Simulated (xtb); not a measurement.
C2H6AuClS, charge -1, doublet, at the geometry of the source list (GFN-xTB shapes and energies of metal compounds can be far from the true ones) (the multiplicity is a formal guess). Base run: GFN2-xTB run with xtb.

Input for xtb:
```
$ xtb mol.xyz --gfn 2 --chrg -1 --uhf 1 --json

# file mol.xyz
11

Au     1.61860000    -1.58070000     0.01030000
Cl     3.69980000    -2.33190000     0.39400000
C     -0.21670000     0.79500000    -1.33070000
S     -0.54120000    -0.71430000    -0.36290000
C     -0.95800000     0.05260000     1.23660000
H      0.54380000     1.39440000    -0.84120000
H     -1.14600000     1.34890000    -1.42720000
H      0.13020000     0.47760000    -2.30840000
H     -0.14980000     0.69980000     1.56060000
H     -1.09920000    -0.75350000     1.94880000
H     -1.88160000     0.61220000     1.12010000
```

The base run was repeated with changes; each row names its change, and settings that it needs were set with it.

| change | ΔE vs base (kcal/mol) | SCF cycles |
|---|---|---|
| base | 0.000 | 13 |
| charge = -1; multiplicity = 4 | 145.6 | 14 |
| charge = 0; multiplicity = 3 | 203.5 | 17 |
| charge = 0; multiplicity = 1 | 94.3 | 12 |
| charge = -2; multiplicity = 1 | 37.31 | 14 |
| charge = 1; multiplicity = 2 | 399.3 | 21 |
| charge = -1; multiplicity = 6 | 340.9 | 17 |

All states are at the same geometry, so the differences are vertical. In GFN-xTB differences between charges lack an empirical shift and aren't ionisation energies, and spin states lack spin polarisation.
